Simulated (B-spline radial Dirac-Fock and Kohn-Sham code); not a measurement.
## Magnetic form factor of the 4f shell of Cm⁴³⁺

System: the Cm⁴³⁺ ion in the configuration 1s2 2s2 2p6 3s2 3p6 3d10 4s2 4p6 4d10 4f7.

Method: Dirac-Fock orbitals of the configuration average with a finite nucleus. Computed with a radial finite-basis atomic code. ⟨j_K⟩ is the integral of the 4f radial density with the spherical Bessel function j_K(4πsr), s = sin θ/λ.

Hund's rules give S = 7/2, L = 0, J = 7/2 for 4f7, so g = 2.000, and the dipole approximation is F = ⟨j0⟩ + C₂⟨j2⟩ with C₂ = (2 − g)/g = 0.000.

```
s (Å⁻¹)    ⟨j0⟩    ⟨j2⟩    ⟨j4⟩    ⟨j6⟩  F (dipole)
      0  1.0000  0.0000  0.0000  0.0000      1.0000
   0.08  0.9954  0.0018  0.0000  0.0000      0.9954
   0.09  0.9942  0.0023  0.0000  0.0000      0.9942
   0.11  0.9913  0.0035  0.0000  0.0000      0.9913
   0.13  0.9879  0.0048  0.0000  0.0000      0.9879
   0.15  0.9839  0.0064  0.0000  0.0000      0.9839
   0.18  0.9769  0.0092  0.0000  0.0000      0.9769
   0.22  0.9657  0.0136  0.0001  0.0000      0.9657
   0.26  0.9524  0.0188  0.0001  0.0000      0.9524
   0.31  0.9330  0.0264  0.0003  0.0000      0.9330
   0.36  0.9107  0.0350  0.0005  0.0000      0.9107
   0.43  0.8749  0.0487  0.0010  0.0000      0.8749
   0.51  0.8284  0.0660  0.0019  0.0000      0.8284
   0.61  0.7635  0.0894  0.0037  0.0001      0.7635
   0.73  0.6786  0.1186  0.0071  0.0003      0.6786
   0.86  0.5822  0.1493  0.0124  0.0007      0.5822
   1.03  0.4567  0.1844  0.0222  0.0017      0.4567
   1.22  0.3268  0.2130  0.0366  0.0038      0.3268
   1.45  0.1947  0.2297  0.0569  0.0084      0.1947
```

Radial moments of the shell: ⟨r²⟩ = 0.09776, ⟨r⁴⟩ = 0.01530, ⟨r⁶⟩ = 0.003517 in powers of bohr.
